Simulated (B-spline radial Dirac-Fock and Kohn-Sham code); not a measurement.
Calculated with a radial atomic solver, using Dirac-Fock energy differences between relaxed states, corrected for Breit and QED terms. Free neutral atoms.

Problem. Order these X-ray lines by photon energy, lowest first.
A. Ra Kα1
B. Ta Kβ3
C. Rn Kβ1
D. U Kβ3
E. Es Kα1
F. Os Kα1

Solution. F (62995.0 eV), B (64938.3 eV), A (88464.4 eV), C (94854.8 eV), D (110403.0 eV), E (118009.8 eV).
